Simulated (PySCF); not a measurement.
## At³⁺ (astatine, charge +3) across methods

[Xe] 4f14 5d10 6s2 6p2, high-spin 3P determinant. All numbers are calculated (PySCF 2.14, scalar relativity through the core potential, in aug-cc-pVTZ-PP with ECP60MDF).

| method | E (hartree) | mean ε 6s α (eV) | mean ε 6s β (eV) | mean ε 6p α (eV) | Σ⟨r²⟩ (bohr²) | ⟨S²⟩ |
| --- | --- | --- | --- | --- | --- | --- |
| B3LYP | -260.4777 | -49.295 | -47.378 | -34.059 | 40.26 | 2.001 |
| PBE0 | -260.4048 | -49.752 | -47.396 | -34.400 | 40.20 | 2.002 |
| r2SCAN | -260.5111 | -48.464 | -46.297 | -33.501 | 40.14 | 2.003 |
| LDA | -260.0524 | -48.143 | -46.849 | -33.195 | 40.24 | 2.001 |
| wB97X | -260.4451 | -52.296 | -50.206 | -36.518 | 40.12 | 2.001 |
| UHF | -259.38120 | -54.378 | -49.319 | -37.584 | 40.51 | 2.006 |
| PBE | -260.4200 | -47.825 | -46.292 | -33.060 | 40.20 | 2.001 |
| LC-wPBE | -260.4411 | -53.058 | -50.309 | -37.259 | 40.12 | 2.003 |

**Question.** Estimate the same row for BP86.

**Answer.** E (hartree) = -260.5475; mean ε 6s α (eV) = -47.949; mean ε 6s β (eV) = -46.498; mean ε 6p α (eV) = -33.166; Σ⟨r²⟩ (bohr²) = 40.14; ⟨S²⟩ = 2.001.

Energies and moments cover only the electrons outside the core potential. Spin-orbit coupling is strong in this species (close to jj coupling), so the high-spin LS determinant is a model state, not a physical level.
